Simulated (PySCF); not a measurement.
**Steps of a relaxation of La(CH3)3**

La(CH3)3 (singlet; a saddle point, relaxed within its symmetry). PySCF 2.14.0, RKS B3LYP, La lcecp-1-SVP with ECP46, C def2-SVP, H def2-SVP; non-relativistic Hamiltonian with scalar-relativistic core potentials where named; density fitting; no spin-orbit coupling. Origin of the start: template. Columns: position (Å) and force (eV/Å). Energies are counted from the last step; some of the 12 steps are shown. Forces carry noise of the integration grid, about 0.01 to 0.03 eV/Å.

Run from Python with OMP_NUM_THREADS=2. Where DIIS fails, smearing, a level shift and second-order steps follow.
It took 52 s on 2 threads of AMD EPYC 9R45 96-Core Processor (Zen 5), on a shared host, from the converged density of the start.

```xyz
13
step 0  E = 0.137 eV
La    0.0000    0.0000    0.0000     0.00    0.00    0.00
C     2.5460    0.0000    0.0000    -1.25   -0.13    0.00
H     2.9093    0.5138   -0.8900     0.42    0.28   -0.38
H     2.9093    0.5138    0.8900     0.42    0.28    0.38
H     2.9093   -1.0277    0.0000     0.42   -0.44    0.00
C    -1.2730    2.2049    0.0000     0.74   -1.01    0.00
H    -1.8996    2.2626   -0.8900    -0.46    0.23   -0.38
H    -1.8996    2.2626    0.8900    -0.46    0.23    0.38
H    -0.5647    3.0334    0.0000     0.18    0.58    0.00
C    -1.2730   -2.2049    0.0000     0.51    1.15    0.00
H    -1.0096   -2.7764   -0.8900     0.03   -0.51   -0.38
H    -1.0096   -2.7764    0.8900     0.03   -0.51    0.38
H    -2.3446   -2.0057    0.0000    -0.59   -0.14    0.00
```

```xyz
13
step 4  E = 0.002 eV
La    0.0000    0.0000    0.0000     0.00    0.00    0.00
C     2.5302   -0.0106    0.0000     0.04   -0.02    0.00
H     2.9626    0.5131   -0.8792     0.00    0.01   -0.02
H     2.9626    0.5131    0.8792     0.00    0.01    0.02
H     2.9814   -1.0236    0.0000     0.02   -0.02    0.00
C    -1.2559    2.1965    0.0000     0.00    0.05    0.00
H    -1.9257    2.3091   -0.8792    -0.01   -0.01   -0.02
H    -1.9257    2.3091    0.8792    -0.01   -0.01    0.02
H    -0.6042    3.0938    0.0000     0.01    0.02    0.00
C    -1.2743   -2.1860    0.0000    -0.04   -0.02    0.00
H    -1.0369   -2.8222   -0.8792     0.02    0.00   -0.02
H    -1.0369   -2.8222    0.8792     0.02    0.00    0.02
H    -2.3772   -2.0702    0.0000    -0.02   -0.01    0.00
```

```xyz
13
step 7  E = 0.001 eV
La    0.0000    0.0000    0.0000     0.00    0.00    0.00
C     2.5387   -0.0157    0.0000    -0.01   -0.01    0.00
H     2.9645    0.5135   -0.8802    -0.01    0.00    0.00
H     2.9645    0.5135    0.8802    -0.01    0.00    0.00
H     2.9987   -1.0253    0.0000     0.01    0.01    0.00
C    -1.2557    2.2064    0.0000     0.01    0.00    0.00
H    -1.9269    2.3106   -0.8802     0.01   -0.01    0.00
H    -1.9269    2.3106    0.8802     0.01   -0.01    0.00
H    -0.6114    3.1096    0.0000    -0.01    0.00    0.00
C    -1.2830   -2.1907    0.0000    -0.01    0.02    0.00
H    -1.0376   -2.8241   -0.8802     0.00    0.01    0.00
H    -1.0376   -2.8241    0.8802     0.00    0.01    0.00
H    -2.3872   -2.0843    0.0000     0.00   -0.01    0.00
```

**Question.** Where does the relaxation end?

**Answer.** It converges at step 11 in C3h:
```xyz
13
step 11  E = 0
La    0.0000    0.0000    0.0000
C     2.5356   -0.0248    0.0000
H     2.9515    0.5127   -0.8801
H     2.9515    0.5127    0.8801
H     3.0133   -1.0255    0.0000
C    -1.2463    2.2083    0.0000
H    -1.9197    2.2997   -0.8801
H    -1.9197    2.2997    0.8801
H    -0.6186    3.1224    0.0000
C    -1.2893   -2.1835    0.0000
H    -1.0318   -2.8124   -0.8801
H    -1.0318   -2.8124    0.8801
H    -2.3948   -2.0969    0.0000
```

**Question.** How did the contacts change?

**Answer.** 
```csv
contact,start (Å),end (Å)
La1–C2 (CH3),2.546,2.536
La1–C6 (CH3),2.546,2.536
La1–C10 (CH3),2.546,2.536
```
